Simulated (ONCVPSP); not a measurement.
An odd input for ONCVPSP 4.0.1 (Po (Z = 84))

Command:

```bash
oncvpspr.x < Po.dat > Po.out
```

Input:

```
# ATOM AND REFERENCE CONFIGURATION
# atsym  z   nc   nv     iexc    psfile
  Po 84.00   10    5        4      upf
#
#   n    l    f
    1    0    2.00
    2    0    2.00
    2    1    6.00
    3    0    2.00
    3    1    6.00
    3    2   10.00
    4    0    2.00
    4    1    6.00
    4    2   10.00
    4    3   14.00
    5    0    2.00
    5    1    6.00
    5    2   10.00
    6    0    2.00
    6    1    2.00
#
# PSEUDOPOTENTIAL AND OPTIMIZATION
# lmax
    2
#
#   l,   rc,      ep,       ncon, nbas, qcut
    0    1.15    0.00    5    9    9.10
    1    1.35    0.00    3    6    9.20
    2    1.80    0.00    4    8   10.20
#
# LOCAL POTENTIAL
# lloc, lpopt,  rc(5),   dvloc0
    3    3    0.95    0.00
#
# VANDERBILT-KLEINMAN-BYLANDER PROJECTORs
# l, nproj, debl
    0    2    1.60
    1    2    2.10
    2    2    1.60
#
# MODEL CORE CHARGE
# icmod, fcfact, rcfact
    3    2.00    1.45
#
# LOG DERIVATIVE ANALYSIS
# epsh1, epsh2, depsh
   -8.00    5.00    0.04
#
# OUTPUT GRID
# rlmax, drl
    6.00    0.01
#
# TEST CONFIGURATIONS
# ncnf
    4
# nvcnf
#   n    l    f
    5
    5    0    2.00
    5    1    6.00
    5    2   10.00
    6    0    2.00
    6    1    4.00
#
    5
    5    0    2.00
    5    1    6.00
    5    2   10.00
    6    0    2.00
    6    1    3.00
#
    5
    5    0    2.00
    5    1    6.00
    5    2   10.00
    6    0    2.00
    6    1    1.00
#
    5
    5    0    1.00
    5    1    6.00
    5    2   10.00
    6    0    2.00
    6    1    4.00
#
```

This is an input that runs to its end, with one change: lloc set to 3.

Q: How does the run end?

A: The program refuses the input: "test_data: must have 0 <= lloc <= lmax or lloc == 4".

```
ONCVPSP  (Optimized Norm-Conservinng Vanderbilt PSeudopotential)
relativistic version 4.0.1

test_data: must have 0 <= lloc <= lmax or lloc == 4
ERROR: test_data found   1 ERROR; stopping
```
